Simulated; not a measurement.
All-electron atom: Fm12+ in [Hg] 5f6 6p2. All-electron calculation, Dirac Kohn-Sham, PBE, spin-unpolarised, spherical densities, finite nucleus; open shells fill j = l - 1/2 first; Fermi nuclear charge, rms radius 5.89 fm (estimated from 0.836 A^(1/3) + 0.57 fm). Program: a radial shooting solver on a logarithmic mesh with Libxc functionals.

Normalised radial functions P(r) = r R(r) (large component), r in bohr:

| r | 5d5/2 | 6p1/2 | 5f7/2 |
|---|---|---|---|
| 0.002422 | 0.0003 | 0.0485 | 0.0000 |
| 0.003205 | 0.0007 | 0.0629 | 0.0000 |
| 0.004274 | 0.0015 | 0.0823 | 0.0000 |
| 0.005701 | 0.0032 | 0.1076 | 0.0000 |
| 0.007604 | 0.0070 | 0.1393 | 0.0001 |
| 0.01006 | 0.0146 | 0.1749 | 0.0002 |
| 0.01342 | 0.0302 | 0.2117 | 0.0007 |
| 0.0179 | 0.0603 | 0.2377 | 0.0019 |
| 0.02387 | 0.1149 | 0.2331 | 0.0053 |
| 0.03158 | 0.2018 | 0.1749 | 0.0133 |
| 0.04212 | 0.3299 | 0.0415 | 0.0328 |
| 0.05618 | 0.4754 | -0.1484 | 0.0753 |
| 0.07494 | 0.5663 | -0.3074 | 0.1580 |
| 0.09915 | 0.4847 | -0.2937 | 0.2909 |
| 0.1322 | 0.1270 | -0.0223 | 0.4703 |
| 0.1764 | -0.4228 | 0.3512 | 0.6231 |
| 0.2352 | -0.7874 | 0.4228 | 0.6124 |
| 0.3113 | -0.5441 | -0.0133 | 0.3214 |
| 0.4151 | 0.3152 | -0.5769 | -0.2486 |
| 0.5537 | 1.1676 | -0.5158 | -0.8558 |
| 0.7385 | 1.3521 | 0.2818 | -1.1702 |
| 0.9771 | 0.9192 | 1.0160 | -1.0608 |
| 1.303 | 0.3766 | 1.0531 | -0.6709 |
| 1.738 | 0.0866 | 0.5596 | -0.2801 |
| 2.318 | 0.0096 | 0.1514 | -0.0685 |
| 3.068 | 0.0004 | 0.0191 | -0.0086 |
| 4.091 | 0.0000 | 0.0008 | -0.0004 |

5d5/2: eigenvalue -336.69 eV, 2 radial nodes at r = 0.142, 0.378 bohr, <r> = 0.734 bohr, 90 % of the charge inside 1.06 bohr. 6p1/2: eigenvalue -217.63 eV, 4 radial nodes at r = 0.0451, 0.134, 0.309, 0.677 bohr, <r> = 1.19 bohr, 90 % of the charge inside 1.66 bohr. 5f7/2 (empty): eigenvalue -200.63 eV, 1 radial node at r = 0.370 bohr, <r> = 0.894 bohr, 90 % of the charge inside 1.33 bohr.

Run time: the calculation behind this took 0.2 s (wall time) on one thread (processor not recorded).
